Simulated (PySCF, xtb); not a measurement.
Al(F)(vinyl)2 (C₄H₆AlF), SMILES C=[CH][Al]([F])[CH]=C.

xtb with GFN2-xTB at its own geometry gives an orbital gap of 3.63 eV and a dipole moment of 2.45 D.

Coordinates come from a B3LYP-D3(BJ)/def2-SVP optimisation. The structure was generated by enumeration; whether it is a known compound was not checked. The values are those of a single conformer.

Question: What does r2SCAN/def2-TZVP (PySCF) give? (An estimate is asked for; the answer gives what the named calculation found.)

Answer: gap 4.86 eV (levels -6.98 and -2.12 eV), dipole 2.18 D.
